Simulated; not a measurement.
Input (HF/def2-TZVP):

Input:
```yaml
crystal:
  periodic: [false, false, false]
  atoms:
    - {symbol: Sc, position_ang: [0.27481377, -0.10347922, 0.27052579]}
    - {symbol: O, position_ang: [0.94161406, 0.30633831, -1.41932257]}
    - {symbol: H, position_ang: [0.99024011, 0.56062880, -2.33921172]}
    - {symbol: O, position_ang: [-1.48255231, -0.10265176, 0.88682468]}
    - {symbol: H, position_ang: [-2.43382323, -0.01705759, 0.91815310]}
basis:
  gaussian:
    orbitals: def2-TZVP
hamiltonian:
  xc: {name: HF}
magnetization: {spin_polarized: true, initial_magnetization: 1}
relax: {f_tol: 0.003, max_steps: 100}
```

End of the output:

```
mean field -24785.05639697 eV, -910.8340226741 hartree, gradient 3.8e-5 eV, S^2 0.751895; 0 other end points of the search recorded, 0 dependent functions left out
the calculation of the forces begins
reference -24785.05639697 eV, -910.8340226741 hartree; 20, 19 occupied and 99, 100 virtual orbitals, 1031 factors
relax step   6: F+E_penalty+E_count = -24785.05639697 eV  Δ(F+E_penalty+E_count) = -4.213e-3 eV  max|allowed force component| = 1.797e-1 eV/Å  Δτ_max = 0.0638 Å  (35 SCF iters, accepted)
these checks for a lower state are left out or cut short: starts, cluster_reference, orbital_swaps, neighbouring_geometries, increment
integrals: 0.06 GiB planned
1031 factors; integrals over basis functions are off by at most 3.1e-4 eV
mean field: 0.42 GiB planned
mean field -24785.05712187 eV, -910.8340493138 hartree, gradient 1.8e-5 eV, S^2 0.751931; 0 other end points of the search recorded, 0 dependent functions left out
the calculation of the forces begins
reference -24785.05712187 eV, -910.8340493138 hartree; 20, 19 occupied and 99, 100 virtual orbitals, 1031 factors
relax step   7: F+E_penalty+E_count = -24785.05712187 eV  Δ(F+E_penalty+E_count) = -7.249e-4 eV  max|allowed force component| = 5.353e-2 eV/Å  Δτ_max = 0.0182 Å  (35 SCF iters, accepted)
these checks for a lower state are left out or cut short: starts, cluster_reference, orbital_swaps, neighbouring_geometries, increment
integrals: 0.06 GiB planned
1031 factors; integrals over basis functions are off by at most 3.1e-4 eV
mean field: 0.42 GiB planned
mean field -24785.05716614 eV, -910.8340509405 hartree, gradient 4.3e-5 eV, S^2 0.751927; 0 other end points of the search recorded, 0 dependent functions left out
the calculation of the forces begins
reference -24785.05716614 eV, -910.8340509405 hartree; 20, 19 occupied and 99, 100 virtual orbitals, 1031 factors
relax step   8: F+E_penalty+E_count = -24785.05716614 eV  Δ(F+E_penalty+E_count) = -4.427e-5 eV  max|allowed force component| = 7.006e-3 eV/Å  Δτ_max = 0.0010 Å  (32 SCF iters, accepted)
these checks for a lower state are left out or cut short: starts, cluster_reference, orbital_swaps, neighbouring_geometries, increment
integrals: 0.06 GiB planned
1031 factors; integrals over basis functions are off by at most 3.1e-4 eV
mean field: 0.42 GiB planned
mean field -24785.05716831 eV, -910.8340510202 hartree, gradient 2.2e-5 eV, S^2 0.751927; 0 other end points of the search recorded, 0 dependent functions left out
the calculation of the forces begins
reference -24785.05716831 eV, -910.8340510202 hartree; 20, 19 occupied and 99, 100 virtual orbitals, 1031 factors
relax step   9: F+E_penalty+E_count = -24785.05716831 eV  Δ(F+E_penalty+E_count) = -2.167e-6 eV  max|allowed force component| = 2.497e-4 eV/Å  Δτ_max = 0.0008 Å  (31 SCF iters, accepted)
integrals: 0.06 GiB planned
1031 factors; integrals over basis functions are off by at most 3.1e-4 eV
mean field: 0.42 GiB planned
mean field evaluation 160: about -24785.0572 eV, gradient 6.9e-5 eV
mean field evaluation 192: about -24785.0351 eV, gradient 4.6e-1 eV
mean field evaluation 224: about -24784.3008 eV, gradient 1.7e0 eV
mean field evaluation 256: about -24785.0531 eV, gradient 2.3e-1 eV
mean field -24785.05716831 eV, -910.8340510202 hartree, gradient 2.2e-5 eV, S^2 0.751927; 5 other end points of the search recorded, 0 dependent functions left out
the calculation of the forces begins
reference -24785.05716831 eV, -910.8340510202 hartree; 20, 19 occupied and 99, 100 virtual orbitals, 1031 factors
Total energy: -24785.05716831 eV, -910.8340510202 hartree
Atom 0 at     0.223966    -0.084333     0.220472 Å, force     0.000050    -0.000019     0.000050 eV/Å
Atom 1 at     0.912100     0.323109    -1.468460 Å, force     0.000165     0.000033    -0.000176 eV/Å
Atom 2 at     1.132024     0.548937    -2.347665 Å, force     0.000219     0.000045    -0.000238 eV/Å
Atom 3 at    -1.532817    -0.089382     0.857428 Å, force    -0.000185    -0.000026     0.000157 eV/Å
Atom 4 at    -2.444981    -0.054553     1.055195 Å, force    -0.000250    -0.000034     0.000208 eV/Å
Dipole moment:    -0.100822     0.037964    -0.099249 e Å
```

The spin state was set by rule; other spins were not relaxed.
